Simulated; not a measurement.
Problem. Name a neutral molecule of C, F, N, S, Si and H with size of the dipole moment (B3LYP/def2-TZVPP) between 2.55 and 2.85 D and HOMO–LUMO gap (PBE0/def2-TZVPP) between 6.85 and 7.15 eV (PBE0-D4/def2-TZVP geometry).

Solution. `N[Si]1(F)CS1` (2.72 D, 7.15 eV); `N=CC(F)([SiH3])S` (2.82 D, 6.86 eV); `N=C(S)N[SiH2]F` (2.57 D, 6.99 eV). Other molecules can fit too; these were computed, each in one conformer that needn't be the lowest.

B3LYP here is the variant with VWN-RPA as its local correlation; programs differ in this.

Wall-clock times of runs on species here: PBE0-D4/def2-TZVP relaxation (3 runs), 31 to 41 s each. They ran on 2 to 4 threads of various AMD EPYC, Arm Neoverse and Intel Xeon processors, plus one NVIDIA H100 GPU for one of the runs. Shared hosts and GPUs; development build.
